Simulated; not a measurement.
Mg I, configuration [Ne] 3s2.

All-electron calculation, scalar-relativistic Kohn-Sham, BLYP, spin-polarised, spherical densities, finite nucleus; Fermi nuclear charge, rms radius 3.057 fm. Program: a radial shooting solver on a logarithmic mesh with Libxc functionals.

Energy parts (hartree):
total: -200.41782
kinetic: 200.67019
electron-nucleus: -480.61237
Hartree: 96.00402
exchange-correlation: -16.47966

Orbitals (lengths in bohr, moments of r in powers of bohr):
| orbital | occ. | eigenvalue (hartree) | <r^4> | <r^2> | <1/r> |
|---|---|---|---|---|---|
| 1s | 2 | -46.32919 | 0.001374 | 0.02300 | 11.63 |
| 2s | 2 | -2.92445 | 0.6644 | 0.5875 | 2.100 |
| 2p | 6 | -1.70997 | 0.9025 | 0.6130 | 1.957 |
| 3s | 2 | -0.16804 | 243.8 | 11.61 | 0.4274 |

The highest occupied level is 3s at -4.572 eV. The electron density at the nucleus is 1164 e/bohr^3 (large components only). For comparison, the ionisation energy in NIST's Atomic Spectra Database is 7.646 eV (measured). In exact Kohn-Sham theory the highest level is minus the ionisation energy, but local and semilocal functionals leave it too shallow, through self-interaction and a potential that decays too fast; potentials with the right tail come closer. The density falls to 0.001 e/bohr^3 at r = 4.51 bohr.

Time and hardware: the calculation behind this needed 5.3 s on one thread (processor not recorded).
